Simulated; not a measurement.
Basis-set series for `[OH][AlH][CH2][GeH3]`. Total charge 0; spin multiplicity 1. The structure was optimised at the PBE0-D4/def2-TZVP level. It is one conformer, not always the lowest.

| functional | basis | functions | energy (Eh) | HOMO (eV) | LUMO (eV) |
| --- | --- | --- | --- | --- | --- |
| PBE0-D4 | def2-TZVPP | 250 | -2436.57779 | -7.92 | -0.68 |
| PBE0-D4 | def2-QZVPP | 483 | -2436.63779 | -7.94 | -0.77 |
| ωB97M-V | def2-TZVPP | 250 | -2436.89253 | -10.09 | 0.89 |
| ωB97M-V | def2-QZVPP | 483 | -2436.95090 | -10.11 | 0.58 |

Problem. Give the rows for def2-SVP. (Best estimate.)

Solution. The program gave:
```csv
functional,basis,functions,energy (Eh),HOMO (eV),LUMO (eV)
PBE0-D4,def2-SVP,113,-2436.08781,-7.87,-0.51
ωB97M-V,def2-SVP,113,-2436.39808,-10.01,1.20
```

Positive LUMOs are unbound and depend on the basis. Scalar relativity is left out up to krypton.

Wall-clock times of runs on this molecule (11 atoms): PBE0-D4/def2-SVP single point, 1.2 s; PBE0-D4/def2-TZVP relaxation, 2.3 min. They ran on 4 threads of Arm Neoverse V2. The hosts were shared, so the times are rough. The program was a development build.
